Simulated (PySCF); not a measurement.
Positional isomers: pyridine boryl. All species are isolated molecules in the gas phase. One relaxed conformer stands for each flexible species; it need not be the lowest. Strings in code marks are SMILES.

Method: PySCF with PBE-D3(BJ)/def2-TZVP // B3LYP-D3(BJ)/def2-SVP. Delta-SCF ions had no search for a lower state. Excitations are Tamm–Dancoff values on a coarser integration grid. The basis has no diffuse functions, so Rydberg states are missing or too high.

| species | vertical ionisation energy (Delta-SCF) (eV) | S1–T1 gap (TDA) (eV) |
|---|---|---|
| `Bc1ccccn1` | 9.07 | 0.32 |
| `Bc1cccnc1` | 9.23 | 0.11 |
| `c1cc(B)ccn1` | 9.28 | 0.36 |
